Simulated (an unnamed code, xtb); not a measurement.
Final energies of C2H10Ge2 (drawn as [CH3][GeH2][CH2][GeH3]), multiplicity 1 in kcal/mol relative to the start "torsions set: C1-Ge2-C3-Ge4 = 180 deg, H5-C1-Ge2-C3 = 120 deg, Ge2-C3-Ge4-H12 = -60 deg", each level at its own relaxed geometry (xtb for GFN2-xTB, else the unnamed code in def2-TZVP; the unnamed code runs restricted). A star marks a level that ends at another structure (bonds, symmetry or shape) than PBE0. An optimiser finds the nearest stationary point, so a lower structure may exist.

The structure taken as zero, at PBE0/def2-TZVP:

```xyz
14

C     -1.4772    -0.5319     1.9879
Ge    -0.5860     0.5415     0.6174
C      0.5146    -0.5843    -0.5489
Ge     1.4804     0.3907    -1.9411
H     -0.7392    -1.0461     2.6054
H     -2.1240    -1.2783     1.5244
H     -2.0868     0.1030     2.6323
H      0.3114     1.6044     1.2866
H     -1.6395     1.2753    -0.2395
H     -0.1266    -1.3296    -1.0265
H      1.2407    -1.1230     0.0653
H      0.4889     1.1376    -2.8517
H      2.3095    -0.5766    -2.8078
H      2.4340     1.4174    -1.3038
```
Charge 0, spin multiplicity 1.

```csv
start,ends at PBE0 as,GFN2-xTB,PBE,PBE0
flat 2D drawing with 0.05 A of noise,"same bonds (C1); against the zero: another conformation, C–Ge–C–Ge torsions 66° against 179°",-0.7,0.0*,0.1
"torsions set: C1-Ge2-C3-Ge4 = 180 deg, H5-C1-Ge2-C3 = 120 deg, Ge2-C3-Ge4-H12 = -60 deg",same bonds (Cs),0.0,0.0,0.0
```

* flat 2D drawing with 0.05 A of noise, PBE: same bonds (Cs); against PBE0: another conformation, C–Ge–C–Ge torsions 180° against 66°.
